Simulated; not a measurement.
Species: La XII. Configuration: [Kr] 4d10.

All-electron calculation, Dirac Kohn-Sham, BLYP, spin-unpolarised, spherical densities, point nucleus. Program: a radial shooting solver on a logarithmic mesh with Libxc functionals.

Energy parts (eV):
part                      energy
total                 -230387.39
kinetic                246612.78
electron-nucleus      -552742.49
Hartree                 81169.35
exchange-correlation    -5427.03

Orbitals (lengths in bohr, moments of r in powers of bohr; <r^-3> diverges for s and p1/2):
| orbital | occ. | eigenvalue (eV) | <r^-3> | <r^4> | <r> | <r^2> | small-component weight |
|---|---|---|---|---|---|---|---|
| 1s1/2 | 2 | -38896.31 | - | 1.917e-06 | 0.02506 | 0.0008535 | 4.44e-02 |
| 2s1/2 | 2 | -6330.446 | - | 0.0003175 | 0.1070 | 0.01356 | 9.62e-03 |
| 2p1/2 | 2 | -5980.478 | - | 0.0002003 | 0.08988 | 0.009955 | 9.66e-03 |
| 2p3/2 | 4 | -5567.003 | 6686 | 0.0002478 | 0.09598 | 0.01122 | 9.09e-03 |
| 3s1/2 | 2 | -1483.807 | - | 0.01304 | 0.2847 | 0.09274 | 2.93e-03 |
| 3p1/2 | 2 | -1336.234 | - | 0.01219 | 0.2745 | 0.08756 | 2.87e-03 |
| 3p3/2 | 4 | -1255.552 | 1339 | 0.01432 | 0.2865 | 0.09517 | 2.72e-03 |
| 3d3/2 | 4 | -997.0121 | 218.5 | 0.01107 | 0.2574 | 0.07826 | 2.60e-03 |
| 3d5/2 | 6 | -979.7358 | 199.5 | 0.01164 | 0.2612 | 0.08042 | 2.55e-03 |
| 4s1/2 | 2 | -427.2168 | - | 0.3260 | 0.6493 | 0.4752 | 9.11e-04 |
| 4p1/2 | 2 | -372.5604 | - | 0.3782 | 0.6675 | 0.5058 | 8.50e-04 |
| 4p3/2 | 4 | -354.9844 | 293.1 | 0.4377 | 0.6930 | 0.5447 | 8.02e-04 |
| 4d3/2 | 4 | -264.7983 | 40.51 | 0.6268 | 0.7407 | 0.6321 | 6.72e-04 |
| 4d5/2 | 6 | -261.6511 | 36.73 | 0.6541 | 0.7491 | 0.6461 | 6.60e-04 |

The highest occupied level is 4d5/2 at -261.65 eV. Summed over all electrons, <r^2> = 12.18 bohr^2, which gives a Langevin (diamagnetic) susceptibility term of -9.64 x 10^-6 cm^3/mol. For comparison, the ionisation energy in NIST's Atomic Spectra Database is 275 eV (theoretical). In exact Kohn-Sham theory the highest level is minus the ionisation energy, but local and semilocal functionals leave it too shallow, through self-interaction and a potential that decays too fast; potentials with the right tail come closer.

Cost: the run behind this took 0.15 s on one thread (processor not recorded).
